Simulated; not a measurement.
Results of a calculation; reference values are marked as such.
Rf IV, 101 electrons, occupied as [Rn] 5f14 7s1 (the NIST ground configuration). Level of theory: scalar-relativistic Kohn-Sham, LDA (Slater exchange, Perdew-Wang correlation), spin-unpolarised, spherical densities, finite nucleus; Fermi nuclear charge, rms radius 5.95 fm (estimated from 0.836 A^(1/3) + 0.57 fm) (a radial shooting solver on a logarithmic mesh with Libxc functionals).

Radial electron density D(r) = 4 pi r^2 rho(r):

```
   r/bohr * D(r) (the largest magnitude, 212, reaches the edge; | marks zero)
0.0008945 |         *
  0.00105 |           *
 0.001222 |             *
 0.001434 |               *
  0.00167 |                  *
 0.001944 |                     *
 0.002281 |                        *
 0.002655 |                           *
 0.003091 |                               *
 0.003628 |                                  *
 0.004223 |                                    *
 0.004916 |                                      *
 0.005769 |                                        *
 0.006716 |                                        *
 0.007882 |                                       *
 0.009176 |                                      *
  0.01068 |                                    *
  0.01254 |                                   *
  0.01459 |                                  *
  0.01699 |                                    *
  0.01994 |                                       *
  0.02321 |                                            *
  0.02702 |                                                 *
  0.03171 |                                                     *
  0.03691 |                                                      *
  0.04332 |                                                   *
  0.05043 |                                              *
  0.05871 |                                           *
  0.06889 |                                            *
   0.0802 |                                                *
  0.09337 |                                                     *
   0.1096 |                                                    *
   0.1276 |                                              *
   0.1497 |                                      *
   0.1743 |                                   *
   0.2029 |                                     *
   0.2381 |                                        *
   0.2771 |                                     *
   0.3226 |                            *
   0.3786 |                   *
   0.4408 |               *
   0.5131 |              *
   0.6022 |              *
    0.701 |            *
   0.8227 |         *
   0.9577 |       *
    1.115 |     *
    1.308 |   *
    1.523 |  *
    1.773 |*
    2.081 |*
    2.422 *
     2.82 *
    3.309 *
    3.853 *
    4.521 *
    5.263 *
    6.128 *
    7.191 *
```

D(r) has 5 maxima, at r = 0.00650, 0.0352, 0.100, 0.240, 0.551 bohr, and minima at 0.0140, 0.0621, 0.173, 0.477 bohr, inside which lie 1.79, 10.63, 30.22, 63.23 electrons.

Timing: the calculation behind this needed 0.17 s on one thread (processor not recorded).
